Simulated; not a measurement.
```yaml
crystal:
  periodic: [false, false, false]
  atoms:
    - {symbol: Ge, position_ang: [2.017713, -1.124369, 0.181957]}
    - {symbol: Ge, position_ang: [-0.566630, -2.246236, 0.041810]}
    - {symbol: C, position_ang: [-1.404108, 0.500462, -0.116463]}
    - {symbol: C, position_ang: [1.666030, 0.657093, 0.092863]}
    - {symbol: C, position_ang: [-1.618056, -0.768557, -0.085509]}
    - {symbol: C, position_ang: [0.598866, 1.369974, -0.007656]}
    - {symbol: C, position_ang: [-0.693816, 1.611632, -0.107003]}
basis:
  gaussian: {orbitals: def2-TZVPD, initial_orbitals: start.molden}
total_charge: -1
magnetization: {spin_polarized: true, initial_magnetization: 1}
hamiltonian: {xc: {name: wB97M-V}}
scf: {omitted_lower_state_checks: [starts]}
output: {orbitals: {seedname: orbitals}}
```

The file start.molden holds the orbitals of an earlier run on this structure, at another level or in another basis.

```sh
$ dft run in.yaml --threads 4 --pin off --events-out ev --progress --plain --max-ram 4787MiB
```

Q: Does this run fit into the memory that it is given?

A: No. It has 293 basis functions, and the program plans for 4.92 GiB where 4.67 GiB are given.

The wB97M-V/def2-TZVPD single point behind this (7 atoms in its input) lasted 3.9 s of wall time on 4 threads of Arm Neoverse V1. The host was shared with other jobs. The program was a development build.
